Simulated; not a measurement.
Question: Coulomb parameter of the 5f shell of the fermium ion Fm3+ in the model configuration [Rn] 5f10 7p1, as a second difference U = [E(n + 0.25) + E(n - 0.25) - 2 E(n)] / (0.25)^2 with all orbitals relaxed. "Bare": the charge of the atom changes with n. "Screened": the 7p shell takes up the change at fixed total charge, which measures U(5f,5f) + U(7p,7p) - 2 U(5f,7p). All-electron calculation, scalar-relativistic Kohn-Sham, PBEsol, spin-unpolarised, spherical densities, finite nucleus; Fermi nuclear charge, rms radius 5.89 fm (estimated from 0.836 A^(1/3) + 0.57 fm). Program: a radial shooting solver on a logarithmic mesh with Libxc functionals. Estimate both.

Answer: U(bare) = 16.495 eV, U(screened by 7p) = 6.356 eV, against the Slater integral F0(5f,5f) = 24.087 eV with frozen orbitals.

Time and hardware: 5 timed runs behind this took 0.14 to 0.15 s of wall time each (median 0.14 s), on one thread (processor not recorded).
